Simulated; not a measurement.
Cl V, 13 electrons, occupied as [He] 2s2 2p5.5 3s2 3p1 3d0.5 (fractional occupations, a model configuration).

All-electron calculation, scalar-relativistic Kohn-Sham, TASK exchange with Perdew-Wang LDA correlation, spin-unpolarised, spherical densities, finite nucleus; meta-GGA in the generalised Kohn-Sham scheme; Fermi nuclear charge, rms radius 3.3654 fm. Program: a radial shooting solver on a logarithmic mesh with Libxc functionals.

Energy parts (hartree):
| part | energy |
|---|---|
| total | -452.37861 |
| kinetic | 454.25742 |
| electron-nucleus | -1044.73911 |
| Hartree | 163.58342 |
| exchange-correlation | -25.48034 |

Orbitals (lengths in bohr, moments of r in powers of bohr):
| orbital | occ. | eigenvalue (hartree) | <r^4> |
|---|---|---|---|
| 1s | 2 | -104.9819 | 0.0003238 |
| 2s | 2 | -12.37305 | 0.09205 |
| 2p | 5.5 | -10.10719 | 0.08091 |
| 3s | 2 | -2.87243 | 6.273 |
| 3p | 1 | -2.29215 | 8.181 |
| 3d | 0.5 | -1.43402 | 14.03 |

The highest occupied level is 3d at -39.022 eV. Summed over all electrons, <r^2> = 9.291 bohr^2, which gives a Langevin (diamagnetic) susceptibility term of -7.36 x 10^-6 cm^3/mol. The density falls to 0.001 e/bohr^3 at r = 2.89 bohr.

Empty levels of this run are not shown, since the potential may be unsettled where no density lies.

Time and hardware: the calculation behind this took 0.16 s of wall time on one thread (processor not recorded).
